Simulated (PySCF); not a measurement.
## Exercise with solution: oscillator strength and radiative lifetime

In(Cl)2(Me)(OH2) (CH5Cl2InO), SMILES O.[CH3][In]([Cl])[Cl] (of its parts, which are bonded in the computed structure), neutral, multiplicity 1.

Geometry: B3LYP-D3(BJ)/def2-SVP. The structure was generated by enumeration; whether it is a known compound was not checked. The def2 effective core potentials stand for the cores of In; spin–orbit coupling is left out.

PySCF with TDA-PBE/def2-SVPD puts the first singlet state with f over 0.02 at 4.98 eV (vertical), with the transition dipole (0.000, 0.000, 0.497) in atomic units.

Question: Find the oscillator strength, the wavelength and the radiative lifetime that this transition would have in vacuum if emission retraced absorption.

Answer: 
|μ|² = 0.2470 au, so |μ| = 1.26 D. ΔE = 4.98/27.211 = 0.1830 hartree. f = (2/3) ΔE |μ|² = 0.030 (the program prints 0.030).
λ = 1239.84/4.98 = 249 nm; ν = 40166 cm⁻¹.
Einstein's coefficient A = 0.6670 ν² f s⁻¹ (ν in cm⁻¹) = 3.2e7 s⁻¹, so τ = 1/A = 31 ns. This state is S1. The figure is the radiative limit of this one transition; relaxation, internal conversion, crossing to triplets and a medium change what is measured.
